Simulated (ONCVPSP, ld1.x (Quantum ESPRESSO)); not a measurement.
## Hardness and transferability of assorted potentials

Generated with ld1.x 7.5 (TM, RRKJ, ultrasoft, PAW), atompaw 4.2 or ONCVPSP 4.0.1. The cutoff is in Ry: for ld1.x and atompaw files where the sum of valence levels is converged to 10 mRy in a Bessel basis, for ONCV files where the hardest occupied wave has 1 mHa per electron of residual kinetic energy. The error is the largest all-electron minus pseudo excitation energy over each file’s own test configurations (ionisations up to +4, promotions, holes and added fractions of an electron), all of which were solved. The labels leave out finer settings (local radius, basis sizes, second energies), which also bear on the numbers. Spin-polarised tests are not counted. The rows are a selection from randomly drawn settings: files with unsolved tests, undetermined cutoffs or missed reference levels are left out.

A true bound ghost makes a file unfit for plane-wave use even where its test errors are small: the radial tests pick states by their node count and pass the ghost by.

| element | potential | cutoff (Ry) | largest error (meV) | bound ghosts |
| --- | --- | --- | --- | --- |
| F | ONCV, PW91, scalar-relativistic, rc 0.60/1.45 (sp), local smoothed, core correction yes, reference 2s2 2p5, qcut 14.1/8.5, projectors 2/3 | 120 | +3401 | none |
| Tc | ONCV, PBE, scalar-relativistic, rc 2.80/2.95/2.00 (spd), local smoothed, core correction no, reference 4d5 5s2, qcut 2.4/2.6/6.6, projectors 1/2/2 | 35 | +163 | none |
| Sb | ONCV, LDA (Perdew-Wang 92), scalar-relativistic, rc 1.10/1.55/1.10 (spd), local d, core correction yes, reference 4s2 4p6 4d10 5s2 5p2.75, qcut 10.7/10.4/17, projectors 2/2/0 | 110 | -13 | none |
| Dy | RRKJ, LDA (PZ), scalar-relativistic, rc 1.30/1.85/3.25 (spd), local smoothed, core correction yes, reference 5s2 5p6 5d1 6s0 6p0 | 90 | +74 | none |
| Hg | ONCV, PBEsol, scalar-relativistic, rc 1.25/1.40/1.90 (spd), local smoothed, core correction no, reference 5s2 5p6 5d10 6s2, qcut 9/11.7/7, projectors 2/3/2 | 98 | -105 | none |
| Po | TM, PBEsol, scalar-relativistic, rc 1.60/2.30 (sp), local s, core correction yes, reference 6s2 6p3.5 | 45 | -387 | d |
| Rn | ONCV, Wu-Cohen, scalar-relativistic, rc 1.40/1.35/1.10 (spd), local smoothed, core correction no, reference 5s2 5p6 5d10 6s2 6p5, qcut 8/11.4/9.7, projectors 3/2/2 | 99 | -25 | none |

(1) Fill in the row for Ce: ONCV, LDA (Perdew-Zunger), fully relativistic, rc 2.20/1.90/3.55/1.65 (spdf), local smoothed, core correction yes, reference 4f1 5s2 5p6 5d1 6s2, qcut 6.1/4.6/5.2/12.3, projectors 2/1/2/2.

(2) Fill in the row for Ce: ONCV, PBE, scalar-relativistic, rc 2.75/1.95/2.50/1.80 (spdf), local smoothed, core correction yes, reference 4f1 5s2 5p6 5d1 6s1, qcut 4.8/5.1/4/11.1, projectors 2/3/3/1.

## Answers

(1) cutoff 108 Ry, largest error -56 meV, bound ghosts: s, p3/2, p1/2.

(2) cutoff 91 Ry, largest error -16 meV, bound ghosts: none.

Cost: 9 timed runs behind this needed 2.4 to 6.7 s of wall time each (median 3.9 s), on one thread (processor not recorded).
